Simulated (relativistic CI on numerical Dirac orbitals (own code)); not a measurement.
## Calculated levels, Ra VI

Method of calculation: Dirac-Coulomb-Breit CI, orbitals from a KLI potential per configuration, QED by a radiative potential, valence Slater integrals scaled by 0.85, P86 correlation energy added to each configuration (own radial code, finite nucleus).

CI space (outside the closed core [Xe] 4f14): 5d10 6s2 6p3, 5d10 6s 6p4, 5d10 6s2 6p2 6d, 5d10 6p5, 5d10 6s2 6p2 5f, 5d10 6s2 6p2 6f, 5d10 6s 6p3 6d, 5d10 6s2 6p2 7s, 5d10 6s2 6p2 6g, 5d10 6s2 6p2 7p, 5d10 6s2 6p 5f 6d, 5d10 6s 6p3 6f, 5d10 6s2 6p2 7d, 5d10 6s 6p3 5f, 5d10 6s2 6p2 8s, 5d10 6s 6p3 6g, 5d10 6s2 6p2 8p, 5d10 6s 6p2 5f2, 5d10 6s2 6p 6d 6f, 5d10 6s2 6p2 5g, 5d10 6s2 6p 5f 7s, 5d10 6s 6p2 6d2, 5d9 6s2 6p3 5f, 5d10 6s 6p3 7s, 5d10 6p4 5f, 5d10 6p4 7s, 5d10 6s2 6p 5f 5g, 5d10 6s2 6p 5f2, 5d10 6s2 5f2 6d, 5d10 6s2 5f3, 5d10 6s2 5f2 6f, 5d10 6s 6p 5f2 6d, 5d10 6s2 5f2 7s, 5d10 6s2 6p 6d2, 5d10 6s2 6d3, 5d10 6s2 5f 6d2, 5d10 6s2 6d2 6f, 5d10 6s 6p 6d3, 5d10 6s2 6d2 7s, 5d10 6p3 5f2, 5d10 6p2 5f2 6d, 5d10 6p2 5f3, 5d10 6p2 5f2 6f, 5d10 6p2 5f2 7s, 5d10 6s2 6p 6f2, 5d10 6s2 6d 6f2, 5d10 6s2 5f 6f2, 5d10 6s2 6f3, 5d10 6s 6p 6d 6f2, 5d10 6s2 6f2 7s. Double excitations out of closed p, d and f shells are left out; levels of such configurations are missing from the list, as are those of other unlisted configurations, and high levels can miss mixing partners. These lack a partner that the ground configuration has and come out too high: 5d9 6s2 6p3 5f, 5d10 6s2 6p2 6g, 5d10 6s2 6p2 7p, 5d10 6s 6p3 6f, 5d10 6s2 6p2 7d.

The lowest level is 5d10 6s2 6p3 2P°_3/2, with 41 % of that term; Hund's rules for 5d10 6s2 6p3 give 4S° with J = 3/2, of which the calculation keeps J, while another term leads.

```tsv
No.	Configuration	Term	J	E (cm⁻¹)	%	Next component (%)	jj configuration (%)
1	5d10 6s2 6p3	2P°	3/2	0.0	41	35 4S°	6p3/2 (96)
2	5d10 6s2 6p3	4S°	3/2	47408.8	49	47 2D°	6p1/2 6p3/2^2 (96)
3	5d10 6s2 6p3	2D°	5/2	55178.4	97	1 5d10 6s2 6p2 5f 2D°	6p1/2 6p3/2^2 (97)
4	5d10 6s2 6p3	2P°	1/2	66211.7	98	1 5d10 6s2 6p 6d2 2P°	6p1/2 6p3/2^2 (98)
5	5d10 6s2 6p3	2P°	3/2	114948.2	55	27 2D°	6p3/2^3 (96)
6	5d10 6s2 6p2 5f	4G°	5/2	155170.8	39	32 2F°	6p1/2^2 5f5/2 (96)
7	5d10 6s2 6p2 5f	2F°	7/2	160342.8	27	20 4D°	6p1/2^2 5f7/2 (95)
8	5d10 6s2 6p2 6d	4F	3/2	162630.2	36	29 2D	6p1/2^2 6d3/2 (89)
9	5d10 6s 6p4	4P	5/2	163705.5	56	13 2D	6s 6p3/2^2 (66)
10	5d10 6s2 6p2 6d	4F	5/2	180157.6	23	20 4D	6p1/2^2 6d5/2 (67)
11	5d10 6s 6p4	4P	1/2	187191.5	42	39 2S	6s 6p3/2^2 (75)
12	5d10 6s 6p4	4P	3/2	189489.5	31	24 2D	6s 6p3/2^2 (61)
13	5d10 6s2 6p2 5f	4G°	7/2	200835.9	48	48 2G°	6p1/2 6p3/2 5f5/2 (93)
14	5d10 6s2 6p2 5f	4G°	5/2	201988.1	42	37 2D°	6p1/2 6p3/2 5f5/2 (95)
15	5d10 6s2 6p2 7s	4P	1/2	204232.5	48	23 2S	6p1/2^2 7s (92)
16	5d10 6s2 6p2 5f	4G°	9/2	205067.5	69	21 4F°	6p1/2 6p3/2 5f7/2 (84)
17	5d10 6s2 6p2 5f	4D°	7/2	205828.9	50	31 2G°	6p1/2 6p3/2 5f7/2 (78)
18	5d10 6s2 6p2 5f	4F°	3/2	206045.8	68	16 2D°	6p1/2 6p3/2 5f5/2 (99)
19	5d10 6s2 6p2 5f	2G°	9/2	208021.5	52	29 4F°	6p1/2 6p3/2 5f7/2 (50)
20	5d10 6s2 6p2 5f	2D°	5/2	208723.8	35	34 4D°	6p1/2 6p3/2 5f7/2 (93)
21	5d10 6s2 6p2 6d	2F	5/2	211736.1	46	44 4F	6p1/2 6p3/2 6d3/2 (93)
22	5d10 6s2 6p2 6d	4F	3/2	211754.3	28	27 4D	6p1/2 6p3/2 6d3/2 (87)
23	5d10 6s2 6p2 6d	4D	1/2	212645.4	72	17 2P	6p1/2 6p3/2 6d3/2 (93)
24	5d10 6s2 6p2 5f	4G°	11/2	213010.7	51	48 2H°	6p1/2 6p3/2 5f7/2 (95)
25	5d10 6s 6p4	4P	3/2	213397.2	33	27 5d10 6s2 6p2 6d 2P	6p1/2 6p3/2 6d5/2 (52)
26	5d10 6s2 6p2 5f	2F°	7/2	213524.6	55	34 4F°	6p1/2 6p3/2 5f7/2 (82)
27	5d10 6s2 6p2 5f	2F°	5/2	213721.6	44	22 4D°	6p1/2 6p3/2 5f5/2 (93)
28	5d10 6s2 6p2 5f	4D°	3/2	216809.5	47	28 2D°	6p1/2 6p3/2 5f5/2 (81)
29	5d10 6s2 6p2 6d	4F	7/2	217064.0	68	18 2G	6p1/2 6p3/2 6d5/2 (54)
30	5d10 6s2 6p2 6d	2F	7/2	218811.6	44	42 4D	6p1/2 6p3/2 6d5/2 (58)
31	5d10 6s2 6p2 5f	4D°	1/2	218853.3	58	40 2P°	6p1/2 6p3/2 5f5/2 (91)
32	5d10 6s2 6p2 5f	2G°	9/2	220000.3	52	42 2H°	6p1/2 6p3/2 5f7/2 (61)
33	5d10 6s2 6p2 6d	2D	5/2	220431.4	28	24 2F	6p1/2 6p3/2 6d5/2 (71)
34	5d10 6s2 6p2 5f	2F°	7/2	220713.6	45	43 2G°	6p1/2 6p3/2 5f5/2 (66)
35	5d10 6s2 6p2 5f	2D°	3/2	223582.0	67	25 2P°	6p1/2 6p3/2 5f7/2 (81)
36	5d10 6s2 6p2 5f	2F°	5/2	224035.3	61	25 2D°	6p1/2 6p3/2 5f7/2 (94)
37	5d10 6s2 6p2 6d	2G	9/2	224892.6	51	47 4F	6p1/2 6p3/2 6d5/2 (96)
38	5d10 6s2 6p2 6d	4P	5/2	228185.9	35	25 2D	6p1/2 6p3/2 6d3/2 (51)
39	5d10 6s2 6p2 6d	2P	1/2	232234.8	46	17 4P	6p1/2 6p3/2 6d3/2 (47)
40	5d10 6s2 6p2 6d	4D	3/2	233248.5	35	20 5d10 6s 6p4 2D	6p1/2 6p3/2 6d5/2 (51)
41	5d10 6s2 6p2 6d	4P	3/2	234477.7	35	23 2D	6p1/2 6p3/2 6d3/2 (66)
42	5d10 6s2 6p2 6d	2S	1/2	238528.0	36	25 4P	6p1/2 6p3/2 6d3/2 (37)
43	5d10 6s2 6p2 6d	2F	7/2	238692.7	41	39 2G	6p1/2 6p3/2 6d5/2 (77)
44	5d10 6s2 6p2 6d	2F	5/2	239860.6	38	25 2D	6p1/2 6p3/2 6d5/2 (40)
45	5d10 6s2 6p2 6d	2D	3/2	243818.6	38	28 2P	6p1/2 6p3/2 6d5/2 (62)
```

Energies count from the lowest computed level; ° marks odd parity. Filled j subshells are mostly left out of the jj labels.

The mean weight of the leading LS term, summed over parents, in these 45 levels is 48 %, and that of the leading jj configuration (from the same eigenvectors) 78 %, so jj coupling describes them better and the LS labels are nominal.

At this charge configurations can still be misplaced by up to about 7 % of their energy. Levels and lines within the n = 5 or 6 shells can be off by up to 10 % or somewhat more, and those that change n by about 2 %, since core polarisation is missing. Levels that differ in their count of f electrons can be misplaced by several ten thousand cm⁻¹, since the correlation energy of f electrons is missing or only estimated; rates across such gaps can be off by orders of magnitude.

LS names give the leading component of a level, which can be under half, so a name can repeat, a term be missing and a line seem to break the LS rules.

The run behind this needed 20 s (wall time) on one thread of Intel Xeon Platinum 8375C (Ice Lake). The host was shared with other jobs.
